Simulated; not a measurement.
Computed with an electronic-structure code on PBE0-D4/def2-TZVP structures; ΔE is electronic, products minus reactants. CCSD(T)/CBS is the MP2 limit (def2-TZVPP, def2-QZVPP) plus CCSD(T) − MP2 in def2-TZVPP, frozen cores. This one scheme is used for every species. Functionals use def2-TZVPP. B3LYP here is the variant with VWN-RPA as its local correlation; programs differ in this. One conformer a species, not always the lowest.

Consider the redistribution: `C[NH][Al]([CH3])[F]` + `C#C[SiH2]CC` → `C#[C][Al]([CH3])[NH]C` + `CC[SiH2]F`.

(1) Is it downhill or uphill in electronic energy at CCSD(T)/CBS, and by how much? (Best estimate.)

(2) What do these levels give: PBE-D4, PBE0-D4, B3LYP-D4, ωB97X-V, B2PLYP, B3LYP, HF/def2-TZVPP, CCSD/def2-TZVPP, CCSD(T)/def2-TZVPP, HF/def2-QZVPP, SCS-MP2/def2-QZVPP, HF/CBS(def2)? (An estimate is asked.)

Largest T1 diagnostic among the species: 0.012.

## Answers

(1) Computed: Uphill: ΔE = +0.29 eV.

(2) The calculation gave: PBE-D4 0.32, PBE0-D4 0.30, B3LYP-D4 0.29, ωB97X-V 0.27, B2PLYP 0.28, B3LYP 0.27, HF/def2-TZVPP 0.18, CCSD/def2-TZVPP 0.27, CCSD(T)/def2-TZVPP 0.28, HF/def2-QZVPP 0.18, SCS-MP2/def2-QZVPP 0.29, HF/CBS(def2) 0.18 eV.

In def2-TZVPP, CCSD(T) changes the Hartree–Fock value by +0.10 eV (the triples alone add +0.01 eV) and MP2 changes it by +0.13 eV.

Wall-clock times of runs on species here (11 to 14 atoms): PBE-D4/def2-TZVPP single point (4 runs), 0.9 to 3.5 s each on 2 to 4 threads; CCSD(T)/def2-TZVPP single point (4 runs), 7.5 s to 21 min each on 2 to 4 threads, plus one NVIDIA H100 GPU for one of the runs. They ran on various AMD EPYC and Arm Neoverse processors. The hosts and some GPUs were shared, and the program was a development build.
